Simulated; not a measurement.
Values are calculated unless marked as measured or tabulated.
The astatine ion At7+, 78 electrons, occupied as [Xe] 4f14 5d10 (the NIST ground configuration). Level of theory: non-relativistic Kohn-Sham, PBE, spin-polarised, spherical densities, point nucleus; relativity is left out, which matters for an element this heavy (a radial shooting solver on a logarithmic mesh with Libxc functionals).

Normalised radial functions P(r) = r R(r), r in bohr:

| r | 5s |
|---|---|
| 0.0005925 | 0.0336 |
| 0.0006788 | 0.0382 |
| 0.0007777 | 0.0434 |
| 0.0008982 | 0.0497 |
| 0.001029 | 0.0562 |
| 0.001179 | 0.0636 |
| 0.001351 | 0.0718 |
| 0.001547 | 0.0808 |
| 0.001787 | 0.0914 |
| 0.002048 | 0.1023 |
| 0.002346 | 0.1141 |
| 0.002688 | 0.1267 |
| 0.003079 | 0.1400 |
| 0.003556 | 0.1547 |
| 0.004074 | 0.1688 |
| 0.004668 | 0.1826 |
| 0.005348 | 0.1957 |
| 0.006176 | 0.2079 |
| 0.007075 | 0.2169 |
| 0.008106 | 0.2223 |
| 0.009287 | 0.2227 |
| 0.01064 | 0.2166 |
| 0.01229 | 0.2012 |
| 0.01408 | 0.1766 |
| 0.01613 | 0.1408 |
| 0.01848 | 0.0929 |
| 0.02117 | 0.0329 |
| 0.02445 | -0.0422 |
| 0.02801 | -0.1207 |
| 0.03209 | -0.2009 |
| 0.03677 | -0.2748 |
| 0.04212 | -0.3319 |
| 0.04865 | -0.3609 |
| 0.05574 | -0.3464 |
| 0.06386 | -0.2823 |
| 0.07316 | -0.1664 |
| 0.08382 | -0.0064 |
| 0.0968 | 0.1886 |
| 0.1109 | 0.3623 |
| 0.1271 | 0.4835 |
| 0.1456 | 0.5115 |
| 0.1668 | 0.4186 |
| 0.1926 | 0.1887 |
| 0.2207 | -0.1146 |
| 0.2528 | -0.4294 |
| 0.2896 | -0.6659 |
| 0.3318 | -0.7420 |
| 0.3832 | -0.5979 |
| 0.4391 | -0.2623 |
| 0.503 | 0.1960 |
| 0.5763 | 0.6707 |
| 0.6656 | 1.0713 |
| 0.7625 | 1.2736 |
| 0.8736 | 1.2812 |
| 1.001 | 1.1257 |
| 1.147 | 0.8750 |
| 1.324 | 0.5882 |
| 1.517 | 0.3563 |
| 1.738 | 0.1895 |
| 1.991 | 0.0875 |
| 2.282 | 0.0345 |
| 2.635 | 0.0106 |
| 3.019 | 0.0028 |
| 3.459 | 0.0006 |

5s: eigenvalue -230.12 eV, 4 radial nodes at r = 0.0226, 0.0842, 0.210, 0.476 bohr, <r> = 0.877 bohr, 90 % of the charge inside 1.24 bohr.

Timing: the calculation behind this needed 0.25 s (wall time) on one thread (processor not recorded).
